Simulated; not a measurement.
Ds, configuration [Hg] 5f14 6p5 6d9 7s1 7d1 (a chosen configuration; the ground configuration is not known).

Method: Dirac Kohn-Sham, exchange-only B88, spin-unpolarised, spherical densities, finite nucleus; open shells fill j = l - 1/2 first; Fermi nuclear charge, rms radius 6.05 fm (estimated from 0.836 A^(1/3) + 0.57 fm); computed with a radial shooting solver on a logarithmic mesh with Libxc functionals.

Energy parts (hartree):
total: -45055.7365
kinetic: 63029.6214
electron-nucleus: -123562.1058
Hartree: 16149.4774
exchange: -672.7294

Orbitals (lengths in bohr, moments of r in powers of bohr; <r^-3> diverges for s and p1/2):
orbital  occ.  eigenvalue (hartree)  <r^-3>      <r^2>   <1/r>
1s1/2       2             -6696.207       -  0.0001504   177.5
2s1/2       2             -1348.363       -   0.002141   47.26
2p1/2       2             -1313.233       -   0.001388   47.81
2p3/2       4             -953.5849   69100   0.002537   28.14
3s1/2       2             -359.3008       -    0.01411   16.64
3p1/2       2             -342.0405       -    0.01234   16.67
3p3/2       4             -255.4781   18610    0.01831   11.44
3d3/2       4             -228.2188    3369    0.01342   11.34
3d5/2       6             -213.0801    2277    0.01494   10.53
4s1/2       2             -101.4756       -    0.06356   7.087
4p1/2       2             -93.05438       -    0.06174   7.012
4p3/2       4             -68.58720    5406    0.08600   5.230
4d3/2       4             -55.41151   953.8    0.08192   5.062
4d5/2       6             -51.38160   622.0    0.08888   4.773
4f5/2       6             -34.06676   168.1    0.07670   4.557
4f7/2       8             -32.89064   152.8    0.07978   4.449
5s1/2       2             -25.82099       -     0.2480   3.266
5p1/2       2             -22.09594       -     0.2580   3.164
5p3/2       4             -15.20284    1515     0.3571   2.472
5d3/2       4              -9.76075   239.3     0.4074   2.266
5d5/2       6              -8.77426   152.6     0.4434   2.146
6s1/2       2              -4.59608       -      1.062   1.431
6p1/2       2              -3.29664       -      1.230   1.318
5f5/2       6              -2.42823   29.32     0.6452   1.754
5f7/2       8              -2.23062   26.10     0.6780   1.707
6p3/2       3              -1.93618   277.4      1.860   1.018
6d3/2       4              -0.50182   25.51      3.520  0.7446
7s1/2       1              -0.47550       -      6.994  0.5140
6d5/2       5              -0.40201   14.85      4.131  0.6866
7p1/2       0              -0.22921       -      11.12  0.4075
7p3/2       0              -0.12545   18.54      20.56  0.2974
7d3/2       1              -0.01651  0.1916      145.6  0.1073
7d5/2       0              -0.01571  0.1305      154.6  0.1035

The highest occupied level is 7d3/2 at -0.449 eV. The configuration is held as typed, so some empty levels lie below it. The electron density at the nucleus is 2.918e+07 e/bohr^3.

Timing: the calculation behind this took 0.25 s of wall time on one thread (processor not recorded).
